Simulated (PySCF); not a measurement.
Job file and geometry (Å, from GFN2-xTB) of an NMR shielding run on SMILES BCBNCC(F)(F)F, C₃H₈B₂F₃N, PySCF 2.14.0, density-fitted response routines, GIAO PBE0/pcSseg-1 NMR shielding, non-relativistic, gas phase; density fitting, a coarse starting grid and PySCF grid level 2 are the driver's defaults:

```
$ OMP_NUM_THREADS=1 python probes_run.py task.json out

{"job": {"kind": "nmr", "xc": "PBE0", "basis": "pcSseg-1"}, "charge": 0, "multiplicity": 1}
B     -2.645891     0.557160    -0.426738
C     -2.139982    -0.685901     0.372941
B     -0.662954    -0.336235     0.849284
N      0.406447    -0.666589     0.026125
C      1.794305    -0.370650     0.250567
C      2.272951     0.747525    -0.677792
F      1.627319     1.899380    -0.469710
F      3.581548     1.000374    -0.520873
F      2.095614     0.431858    -1.970199
H     -2.461443     0.628306    -1.580860
H     -3.184826     1.438323     0.122221
H     -2.115303    -1.582450    -0.245900
H     -2.755491    -0.884104     1.248139
H     -0.434606     0.182874     1.874057
H      0.240023    -1.078915    -0.881898
H      1.938138    -0.028991     1.278077
H      2.437154    -1.239936     0.061998
```

Question: What does the program print?

Answer: 
```
coarse grid: 14712 points
cycle   1  E = -522.3199029946  dE =  1.124e+00  |g| = 9.290e-01  |ddm| = 3.465e+00
cycle   2  E = -522.1869731817  dE =  1.329e-01  |g| = 1.342e+00  |ddm| = 1.179e+00
cycle   3  E = -522.4770649006  dE = -2.901e-01  |g| = 7.007e-02  |ddm| = 6.846e-01
cycle   4  E = -522.4778382136  dE = -7.733e-04  |g| = 3.761e-02  |ddm| = 7.631e-02
cycle   5  E = -522.4781416342  dE = -3.034e-04  |g| = 6.474e-03  |ddm| = 3.029e-02
cycle   6  E = -522.4781505963  dE = -8.962e-06  |g| = 2.596e-03  |ddm| = 7.035e-03
final grid: 144824 points
cycle   7  E = -522.5456767214  dE = -5.818e-05  |g| = 1.032e-02  |ddm| = 2.599e-02
cycle   8  E = -522.5456585528  dE =  1.817e-05  |g| = 1.438e-02  |ddm| = 1.658e-02
cycle   9  E = -522.5456996979  dE = -4.115e-05  |g| = 1.146e-03  |ddm| = 9.122e-03
cycle  10  E = -522.5456999922  dE = -2.943e-07  |g| = 3.332e-04  |ddm| = 1.066e-03
cycle  11  E = -522.5457000158  dE = -2.366e-08  |g| = 8.689e-05  |ddm| = 2.514e-04
cycle  12  E = -522.5457000172  dE = -1.315e-09  |g| = 2.523e-05  |ddm| = 6.352e-05
cycle  13  E = -522.5457000173  dE = -1.064e-10  |g| = 6.487e-06  |ddm| = 1.790e-05
converged SCF energy = -522.5457000173

GIAO shielding tensors (ppm)
atom      isotropic    diamagn.    paramagn.     s11        s22        s33       span
  0 B       14.345     192.840    -178.496    -64.746    -26.206    133.987    198.733
  1 C      144.960     255.836    -110.876     77.844    156.130    200.907    123.062
  2 B       59.773     197.827    -138.055     25.378     44.776    109.164     83.786
  3 N      136.906     326.221    -189.316     34.046    175.500    201.171    167.125
  4 C      130.748     244.858    -114.110    111.597    127.351    153.296     41.699
  5 C       53.154     244.235    -191.081     50.283     54.119     55.061      4.778
  6 F      264.626     476.953    -212.327    179.031    266.987    347.861    168.831
  7 F      262.112     467.363    -205.251    173.953    267.608    344.775    170.823
  8 F      264.494     475.463    -210.969    178.311    268.498    346.674    168.362
  9 H       23.909      30.727      -6.818     15.577     26.668     29.482     13.905
 10 H       23.822      30.037      -6.214     16.365     26.814     28.289     11.924
 11 H       29.418      32.977      -3.559     26.479     28.388     33.386      6.907
 12 H       28.994      30.202      -1.208     26.002     27.754     33.226      7.224
 13 H       26.742      32.833      -6.091     25.286     25.897     29.045      3.759
 14 H       27.038      36.030      -8.993     21.082     29.112     30.920      9.838
 15 H       27.967      29.114      -1.147     24.284     28.268     31.350      7.067
 16 H       27.938      27.316       0.622     23.502     27.828     32.484      8.982
```

Size and cost of the density-fitted run: 193 basis functions, 29 s wall time on 1 thread of an Intel Xeon Platinum 8488C, shared host; peak memory 0.84 GiB.
